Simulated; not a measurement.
All-electron atom: neutral cobalt in [Ar] 3d7 4s2.

All-electron calculation, non-relativistic Kohn-Sham, LDA (Slater exchange, Perdew-Wang correlation), spin-polarised, spherical densities, point nucleus; open shells are filled with parallel spins first. Program: a radial shooting solver on a logarithmic mesh with Libxc functionals.

Energy parts (hartree):
part                       energy
total                 -1380.15653
kinetic                1378.55016
electron-nucleus      -3291.54327
Hartree                 589.38659
exchange-correlation    -56.55000

Orbitals (lengths in bohr, moments of r in powers of bohr; r(90%) holds 90 % of the orbital's charge):
orbital,occ.,eigenvalue (hartree),r(90%)
1s up,1,-275.6057,0.102
1s down,1,-275.6049,0.102
2s up,1,-32.39758,0.401
2s down,1,-32.33558,0.401
2p up,3,-28.16278,0.371
2p down,3,-28.11562,0.370
3s up,1,-3.69958,1.18
3s down,1,-3.58232,1.18
3p up,3,-2.43506,1.27
3p down,3,-2.32052,1.27
3d up,5,-0.36449,1.83
3d down,2,-0.26335,1.97
4s up,1,-0.21331,4.38
4s down,1,-0.19437,4.57
4p up,0,-0.05551,6.66
4p down,0,-0.04880,7.01
5s up,0,-0.00135,29.3
5s down,0,-0.00084,35.3

The highest occupied level is 4s down at -5.289 eV. Summed over all electrons, <r^2> = 37.23 bohr^2, which gives a Langevin (diamagnetic) susceptibility term of -29.5 x 10^-6 cm^3/mol. Virial ratio -V/T = 2.00117. The density falls to 0.001 e/bohr^3 at r = 4.40 bohr. The electron density at the nucleus is 1.332e+04 e/bohr^3.

The run behind this took 0.17 s of wall time on one thread (processor not recorded).
